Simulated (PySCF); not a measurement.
**Telling isomers of C5H5NO apart by NMR**

Theoretical values (PySCF 2.14): spin–spin couplings from B3LYP/pcJ-1 (spin–dipole term left out of most H,H and C,H couplings), geometry: PBE0-D3(BJ)/def2-SVP, PBE0/pcSseg-1 with gauge-including orbitals. Non-relativistic, one computed conformer, one averaged value for each set of equivalent atoms, in vacuum.

Chemical shifts δ = σref − σ; $^{1}$H, $^{13}$C against TMS, all at this level. Multiplet labels drop J under 1 Hz and among equivalent protons, and merge close values. Unscaled 3J(H,H) run several per cent high. Shifts are as computed. Against solution values, carbons near 30 ppm lie about +2 ppm off and those near 130 ppm about +5 ppm. Of 1211 compounds with measured shifts, 218 miss one by over three times the rms of a fit or turn the order of signals round; such compounds aren't used in these exercises. OH and NH positions are gas-phase values without hydrogen bonding to other molecules.

(1) Tabulate the signals of `Oc1ccncc1`, `C=Nc1ccoc1`, `Oc1cccnc1` and their relative energies.

(2) What is the quickest way to tell C=Nc1ccoc1 from Oc1cccnc1?

(3) What is the quickest way to tell Oc1ccncc1 from C=Nc1ccoc1?

(4) What is the quickest way to tell Oc1ccncc1 from Oc1cccnc1?

Results:

(1) 
```json
{"SMILES": "Oc1ccncc1", "carbon types": "1×C 4×CH", "δC": "167.3, 157.3, 113.7", "δH": "8.54 (d, 2H), 6.55 (d, 2H), 4.08 (br s, 1H)", "E rel. (kcal/mol)": "0.0"}
{"SMILES": "C=Nc1ccoc1", "carbon types": "1×C 3×CH 1×CH2", "δC": "155.9, 149.0, 147.1, 128.9, 116.2", "δH": "7.57 (d, 1H), 7.33 (dd, 1H), 7.24 (d, 1H), 7.14 (d, 1H), 6.70 (d, 1H)", "E rel. (kcal/mol)": "35.1"}
{"SMILES": "Oc1cccnc1", "carbon types": "1×C 4×CH", "δC": "157.4, 147.0, 139.7, 129.3, 125.5", "δH": "8.33 (m, 1H), 8.12 (m, 1H), 7.24 (m, 1H), 7.16 (m, 1H), 3.85 (br s, 1H)", "E rel. (kcal/mol)": "2.4"}
```

Energies are electronic energies at PBE0/pcSseg-1 on these geometries, without zero-point or thermal terms, each for the one conformer computed, which needn't be the lowest.

(2) Both give the same number of carbon signals, but DEPT or the intensities differ. The first has a C=N carbon (CH2) at 155.9 ppm, the second an aromatic carbon bearing oxygen (C) at 157.4 ppm. In the proton spectra the most deshielded non-exchanging signals are 7.57 (d, J = 19.6 Hz, 1H) and 8.33 (m, 1H).

(3) Count the carbon signals: 3 against 5. The first has an aromatic carbon bearing oxygen (C) at 167.3 ppm, the second a C=N carbon (CH2) at 155.9 ppm. In the proton spectra the most deshielded non-exchanging signals are 8.54 (d, J = 6.3 Hz, 2H) and 7.57 (d, J = 19.6 Hz, 1H).

(4) Count the carbon signals: 3 against 5. The first has an aromatic CH at 113.7 ppm, the second an aromatic CH next to a ring nitrogen at 139.7 ppm. Their most deshielded carbons lie at 167.3 and 157.4 ppm.

Wall-clock times with 12 atoms in the input: PBE0/pcSseg-1 NMR shielding (3 runs), 12 to 13 s each; B3LYP/pcJ-1 indirect spin-spin coupling (3 runs), 31 to 34 s each. They ran on one thread (processor not recorded). The times give a sense of scale, and aren't a controlled comparison.
